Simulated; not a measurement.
One elementary step

Start structure (CH$_{6}$ClFGe, closed shell), relaxed at PBE0-D4/def2-TZVP:

```
10
angstrom
Ge -0.6224 0.2106 -0.9648
F 0.7294 1.3417 -0.8032
H -0.5804 -0.2091 -2.4408
H -1.8635 1.0509 -0.6341
C -0.2636 -1.2149 0.2885
H 1.4445 1.6427 0.8528
Cl 1.7401 1.6460 2.1132
H -0.1830 -0.8086 1.2971
H -1.0724 -1.9476 0.2617
H 0.6717 -1.7117 0.0296
```

The step: CH₅FGe ([CH3][GeH2][F]) + HCl → CH₅ClGe ([CH3][GeH2][Cl]) + HF; bonds formed: Ge1–Cl7, F2–H6; bonds broken: Ge1–F2, H6–Cl7. Basis: def2-TZVPP and def2-QZVPP; cores frozen in the correlated methods. Filled d shells of the heavier atoms are correlated. The def2 sets are not built for correlating such inner shells, so the correlated values are less sure here. Extrapolation: Hartree–Fock as exp(−7.88 √X), correlation as X^−2.97. Energies below are by CCSD(T) at an estimated basis limit (MP2 extrapolated from triple and quadruple zeta, plus CCSD(T) − MP2 in triple zeta).

Q: What are the electronic barrier and the energy of the step, from the start structure to the end structure? (To be estimated.)

A: By the calculation: Barrier 1.158 eV; step energy -0.200 eV (downhill); reverse barrier, their difference, 1.358 eV. Barrier and step energy count from the start structure, the reverse barrier from the end structure.

The saddle point: One imaginary mode of 283i cm⁻¹.
```csv
pair,start (Å),saddle (Å),end (Å)
Ge1–Cl7,4.14,2.60,2.19
F2–H6,1.83,1.04,0.93
Ge1–F2,1.77,2.10,3.60
H6–Cl7,1.29,1.67,2.16
```

Zero-point energy (harmonic, PBE0-D4): ZPE is 1.724 eV at the start and 1.739 eV at the saddle, so the barrier goes from 1.158 to 1.172 eV.

No T1 diagnostic of these runs exceeds 0.012.

Labels in which every atom is bracketed show which atoms are joined, not bond orders.

For scale, one of the runs: CCSD(T)/def2-TZVPP, 236 basis functions, launched by `dft run in.yaml --threads 8 --pin off --events-out ev --progress --plain --max-ram 19148MiB`. The run took 22 s on 8 CPU threads of an Intel Xeon 6975P-C (shared host), with 4.9 GiB of host memory at its peak.
